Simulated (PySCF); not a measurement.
C5H7O2 (SMILES CC(=O)[C]=C(C)O), doublet (typed; the unrestricted solution is spin-contaminated), at a GFN2-xTB geometry; MP2/STO-3G (PySCF).

Starting point, a job that works:

Here is a job for PySCF.
```python
from pyscf import gto, scf, mp

mol = gto.Mole()
mol.atom = '''
    C     2.11195230   -0.19220999   -0.82161277
    C     1.28119400    0.65807438    0.15110985
    O     1.80542757    1.47204699    0.89106210
    C    -0.07655084    0.38190941    0.01108749
    C    -1.14627151   -0.36861064    0.01829387
    C    -2.49271156    0.18424664   -0.36611982
    O    -1.11681300   -1.69078770    0.38266602
    H     3.15119605   -0.15348813   -0.50757084
    H     1.76057030   -1.21966291   -0.83790715
    H     2.01385765    0.23244421   -1.81839747
    H    -3.18779314    0.08752871    0.46837660
    H    -2.88771804   -0.36850187   -1.21952108
    H    -2.40922365    1.23280725   -0.63296863
    H    -2.01547985   -2.04166028    0.40161198
'''
mol.basis = 'sto-3g'
mol.spin = 1
mol.verbose = 4
mol.build()

mf = scf.UHF(mol)
mf.kernel()

pt = mp.MP2(mf)
pt.kernel()
print('E(MP2) = %.10f' % pt.e_tot)
mf.analyze()
```

It converges to -338.96946 Eh.

Edit:
```diff
-    O    -1.11681300   -1.69078770    0.38266602
+O    -1,11681300   -1.69078770    0.38266602
```

**Question.** What happens when this is run?

**Answer.** A coordinate of atom 7 has a decimal comma. PySCF takes the comma as a separator and, without an input error, puts that oxygen at (-1, 11681300, -1.69) Å, far from the rest of the molecule. For this broken geometry the run doesn't converge: `SCF not converged.`. MP2 still runs and gives a meaningless energy.

Edit:
```diff
+O    -1.11681300   -1.69078770    0.38266602
```

**Question.** Predict the outcome of the edited job.

**Answer.** The line of atom 7 was pasted twice. The program stops before any SCF cycle: `RuntimeError: Ill geometry`.
